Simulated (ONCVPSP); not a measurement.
## Plane-wave convergence, ONCV potential for francium

```
Element                 : Fr
Generator               : ONCVPSP 4.0.1
Type                    : optimised norm-conserving Vanderbilt (ONCV)
Functional              : LDA (Perdew-Zunger)
Relativity              : scalar-relativistic
Frozen core             : [Xe] 4f14 5d10
Valence charge          : 9
Reference configuration : 6s2 6p6 7s1
Partial waves           : 6s+7s: rc 2.40 bohr, ncon 4, nbas 7, qcut 5.1 1/bohr, 2 projectors; 6p: rc 2.15 bohr, ncon 4, nbas 8, qcut 4.3 1/bohr, 2 projectors, debl 1 Ha; d scattering state at 0.2 Ha: rc 2.20 bohr, ncon 4, nbas 8, qcut 5.1 1/bohr, 2 projectors, debl 3 Ha
Local potential         : polynomial inside 2.10 bohr (lpopt 5, dvloc0 0 Ha)
Core correction         : none
```

Task: For each optimised wave give the share of its norm inside rc, the residual kinetic energy above qcut (Ha) and the cutoffs (Ha) for errors of 10, 1, 0.1 and 0.01 mHa per electron.

Result:

```csv
wave,norm inside rc,residual KE,10 mHa,1 mHa,0.1 mHa,0.01 mHa
6s,0.870,2.5e-06,6.9,9.1,10.7,12.1
7s,0.038,1.1e-06,4.8,7.7,9.9,11.5
6p,0.499,5.1e-04,5.6,8.6,25.3,43.1
p projector 2,0.180,6.7e-04,5.9,8.9,17.1,50.9
d projector 1,0.219,3.0e-04,2.6,10.4,31.5,50.6
d projector 2,0.146,4.3e-02,39.2,62.8,79.7,116.6
```

The occupied waves need 9.1 Ha and 25 Ha for 1 and 0.1 mHa. The cutoffs count occupied waves only; projector 2 of the d channel, the hardest unoccupied one, needs 63 Ha at the loose tolerance. Note: no bound ghost flagged; GHOST(+) flagged for s at 90.7 eV.

Time and hardware: the ONCVPSP run behind this needed 5.1 s of wall time on one thread (processor not recorded).
